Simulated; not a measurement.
Geometry optimisation, DFT PBE, scalar-relativistic, plane waves, PAW.

The input (input.yaml):

```yaml
crystal:
  lattice:
    - [4.58, 0.0, 0.0]
    - [2.29, 3.966396, 0.0]
    - [0.0, 0.0, 15.58843]
  atoms:
    - { symbol: Be, position: [0.0, 0.0, 0.0641501] }
    - { symbol: Be, position: [0.5, 0.0, 0.0641501] }
    - { symbol: Be, position: [0.0, 0.5, 0.0641501] }
    - { symbol: Be, position: [0.5, 0.5, 0.0641501] }
    - { symbol: Be, position: [-0.1666667, 0.3333333, 0.1792493] }
    - { symbol: Be, position: [0.3333333, 0.3333333, 0.1792493] }
    - { symbol: Be, position: [-0.1666667, 0.8333333, 0.1792493] }
    - { symbol: Be, position: [0.3333333, 0.8333333, 0.1792493] }
    - { symbol: Be, position: [0.0, 0.0, 0.2943484] }
    - { symbol: Be, position: [0.5, 0.0, 0.2943484] }
    - { symbol: Be, position: [0.0, 0.5, 0.2943484] }
    - { symbol: Be, position: [0.5, 0.5, 0.2943484] }
    - { symbol: Be, position: [0.2557225, -0.013298, 0.3976302] }
basis:
  ecutwfc: 420.0
kpoints:
  mp_grid: { grid: [3, 3, 1] }
hamiltonian:
  xc: pbe
scf:
  occupations: { method: fermi_dirac, width: 0.05 }
  lower_state_search: "off"
relax:
  f_tol: 0.08
  max_steps: 25
  adjacent_minimum: "off"
  constraints: [{ sites: [0, 1, 2, 3] }]
output:
  write_density: true
  write_potential: true
  elf: true
  volumetric_format: npy
```

Run as:

```bash
$ dft run input.yaml --threads 1 --pin off --max-ram 3072MiB --backend cpu --events-out ev --progress --plain --runs-dir out
```

Where does it end, and by what steps?

It converged. The threshold is loose, so the end isn't yet a minimum. The force dipped under the threshold on the way, but the program's further checks kept it going. Limits of this set-up: coarse k mesh, thin slab, slab without dipole correction. After 7 steps the energy has fallen by 0.301 eV; Be13 moved furthest, 0.69 Å. Joined: Be11–Be13.

```tsv
step	energy less start (eV)	largest force component (eV/Å)	accepted
0	0.0000	0.784	yes
1	-0.1697	0.295	yes
2	-0.2186	0.301	yes
3	-0.1405	1.004	no
4	-0.2551	0.133	yes
5	-0.2688	0.122	yes
6	-0.2874	0.069	yes
7	-0.3009	0.041	yes
```

```xyz
13
Lattice="4.5800 0.0000 0.0000 2.2900 3.9664 0.0000 0.0000 0.0000 15.5884" Properties=species:S:1:pos:R:3
Be 0.000 0.000 1.000
Be 2.290 0.000 1.000
Be 1.145 1.983 1.000
Be 3.435 1.983 1.000
Be -0.004 1.324 2.803
Be 2.294 1.324 2.802
Be 1.145 3.295 2.822
Be 3.435 3.299 2.792
Be -0.041 -0.022 4.503
Be 2.331 -0.023 4.502
Be 1.145 2.017 4.535
Be 3.435 1.988 4.807
Be 1.146 0.609 6.018
```

Whether the end is a true minimum wasn't checked by a vibrational analysis.

The run took 30 s on 1 thread of Arm Neoverse V1 (shared host), peak memory 0.38 GiB.
